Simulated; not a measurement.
Results of a calculation; reference values are marked as such.
Species: Pb LXXI. Configuration: [Ne] 3s2. Code: a radial shooting solver on a logarithmic mesh with Libxc functionals. Model: Dirac Kohn-Sham, PBEsol, spin-unpolarised, spherical densities, finite nucleus; Fermi nuclear charge, rms radius 5.5012 fm.

Normalised radial functions P(r) = r R(r) (large component), r in bohr:

r           1s1/2   2p1/2    3s1/2
0.0007593  1.7758  0.0820   0.3672
0.0009349  2.0694  0.1006   0.4267
0.00116    2.4169  0.1250   0.4965
0.00144    2.8099  0.1561   0.5745
0.001787   3.2485  0.1962   0.6599
0.0022     3.7111  0.2460   0.7477
0.002731   4.2262  0.3131   0.8417
0.003389   4.7625  0.4008   0.9336
0.004207   5.2979  0.5155   1.0157
0.005179   5.7820  0.6589   1.0750
0.006428   6.2098  0.8508   1.1014
0.007978   6.5080  1.0964   1.0730
0.009822   6.6169  1.3921   0.9728
0.01219    6.4894  1.7660   0.7713
0.01513    6.0769  2.2056   0.4532
0.01878    5.3741  2.6943   0.0158
0.02312    4.4656  3.1763  -0.4946
0.02869    3.3816  3.6270  -1.0512
0.03561    2.2989  3.9404  -1.5167
0.0442     1.3673  4.0183  -1.7267
0.05441    0.7093  3.7991  -1.5291
0.06753    0.2937  3.2528  -0.8148
0.08382    0.0945  2.4633   0.3438
0.104      0.0223  1.6013   1.6397
0.1281     0.0038  0.8846   2.5784
0.159      0.0004  0.3796   2.8435
0.1973     0.0000  0.1218   2.3356
0.2429     0.0000  0.0290   1.4619
0.3015     0.0000  0.0042   0.6506
0.3741     0.0000  0.0004   0.1965
0.4643     0.0000  0.0000   0.0372

1s1/2: eigenvalue -94366 eV, 0 radial nodes, <r> = 0.0160 bohr, 90 % of the charge inside 0.0294 bohr. 2p1/2: eigenvalue -21313 eV, 0 radial nodes, <r> = 0.0541 bohr, 90 % of the charge inside 0.0902 bohr. 3s1/2: eigenvalue -8960.2 eV, 2 radial nodes at r = 0.0189, 0.0791 bohr, <r> = 0.160 bohr, 90 % of the charge inside 0.233 bohr.

Run time: the calculation behind this took 0.07 s of wall time on one thread (processor not recorded).
